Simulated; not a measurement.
Two structures of CH$_{5}$AlOS, singlet, reached by relaxing down either side of one saddle point (PBE0-D4/def2-TZVP). Energies are electronic, without zero-point energy. Program: an electronic-structure code. Basis: def2-TZVPP and def2-QZVPP. Cores are frozen in the correlated methods. Extrapolation: Hartree–Fock as exp(−7.88 √X), correlation as X^−2.97. First:

Al1  (-0.247, -0.223, -0.466)
C2  (0.748, 0.879, 0.779)
S3  (-1.334, -2.038, 0.106)
H4  (-0.988, -1.926, 1.400)
O5  (-0.292, 0.225, -2.099)
H6  (0.688, 0.516, 1.807)
H7  (0.377, 1.908, 0.759)
H8  (1.804, 0.916, 0.495)
H9  (-0.755, -0.258, -2.780)
(Å)

Second:

```xyz
9
angstrom
Al -0.8398 -0.9797 -0.8481
C 0.6337 0.6083 1.0706
S -1.6831 -2.5260 0.1120
H 0.0678 -0.3194 1.2423
O -0.2508 0.2077 -1.8763
H 1.0141 0.9086 2.0470
H -0.0070 1.3975 0.6773
H 1.4704 0.4411 0.3930
H -0.4054 0.2621 -2.8179
```

Problem. Which bonds change from the first to the second?

Solution. CH₅AlOS ([CH3][Al]([OH])[SH]) → AlHSO ([OH][Al][S]) + CH₄; bonds formed: C2–H4; bonds broken: Al1–C2, S3–H4.

Problem. Give the saddle point's structure and its height above each. (An estimate is asked for; the value comes from the calculation.)

Solution. Computed: 2.090 eV above the first and 0.966 eV above the second (CCSD(T) at an estimated basis limit (MP2 extrapolated from triple and quadruple zeta, plus CCSD(T) − MP2 in triple zeta)).
```
9
angstrom
Al -0.4798 -0.5218 -0.6331
C 0.5220 0.5029 0.8904
S -1.2621 -2.0441 0.5181
H -0.2282 -0.6724 1.0744
O -0.2200 0.3116 -2.0717
H 0.6685 0.4033 1.9689
H 0.0507 1.4791 0.7335
H 1.5207 0.4891 0.4413
H -0.5718 0.0524 -2.9219
```

No T1 diagnostic of these runs exceeds 0.016. The start structure is not quite a true minimum (one mode of 33i cm⁻¹). The end structure is not quite a true minimum (one mode of 40i cm⁻¹).

Labels in which every atom is bracketed show which atoms are joined, not bond orders.

For scale, one of the runs: CCSD(T)/def2-TZVPP, 216 basis functions, launched by `dft run in.yaml --threads 4 --pin off --events-out ev --progress --plain --max-ram 9574MiB`. The run took 52 s on 4 CPU threads of an Arm Neoverse V1 (shared host), with 3 GiB of host memory at its peak.
